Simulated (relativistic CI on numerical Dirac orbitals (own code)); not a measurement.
One change at a time: Hs34+

Base calculation: Dirac-Coulomb-Breit CI, KLI orbitals optimised for each configuration, model QED (radiative potential, 1s self-energy scaled to tabulated hydrogen-like ionisation energies), unscaled Slater integrals.

Configurations in the expansion (outside the closed core [Kr] 4d10 4f14): 5s2 5p6 5d6, 5s2 5p6 5d5 5f, 5s2 5p5 5d7, 5s2 5p4 5d8, 5s2 5p6 5d5 5g, 5s2 5p6 5d5 6s, 5s 5p6 5d7, 5s2 5p6 5d4 5f 6s, 5s2 5p6 5d5 6p, 5s2 5p6 5d4 6s2, 5p6 5d8, 5s2 5p6 5d5 6d, 5s2 5p6 5d5 7s, 5s 5p6 5d6 6s, 5s 5p6 5d5 6s2, 5p6 5d7 6s. Levels of other configurations are missing.

Variants: (1) QED terms removed; (2) Breit term removed. Shifts of the energy above 5s2 5p6 5d6 3F_4, in cm⁻¹, for the lowest level and the first level of each name with at least 55 % of one term (blank where a level changes its place among those of its configuration and J or its character, or is not in the variant):

```csv
Level,Base,Δ(1),Δ(2)
5s2 5p6 5d6 3F_4,0,0,0
5s2 5p6 5d6 3P_0,62511,-2,-265
5s2 5p6 5d6 5D_3,226776,-477,+3579
5s2 5p6 5d6 3G_5,253870,-471,+3988
5s2 5p6 5d6 3H_6,257085,-473,+4236
5s2 5p6 5d6 3P_1,302915,-468,+3449
5s2 5p6 5d6 3F_3,309502,-463,+3660
5s2 5p6 5d6 5D_2,468149,-943,+7145
5s2 5p6 5d6 5D_0,473844,-941,+7013
5s2 5p6 5d6 3H_5,499687,-945,+7728
5s2 5p6 5d6 1I_6,511469,-944,+8016
5s2 5p6 5d6 1D_2,605523,-925,+7273
5s2 5p6 5d6 1S_0,648109,-924,+7137
5s2 5p5 5d7 5G°_6,1451804,+2256,+6579
```

At this charge energies of transitions that change n are usually good to better than 1 %, and those within a shell (Δn = 0) to a few per cent. Terms inside the open d or f shell come out 10 to 20 % too wide with unscaled integrals.

Ionisation energy from the two ground configurations alone: base 1140.61 eV; Breit term removed 1141.18 eV. The NIST ASD value (theoretical) is 1140 eV.

LS names give the leading component of a level, which can be under half, so a name can repeat, a term be missing and a line seem to break the LS rules.

Timing: 3 timed runs behind this took 2 to 2.4 s of wall time each, on one thread (processor not recorded).
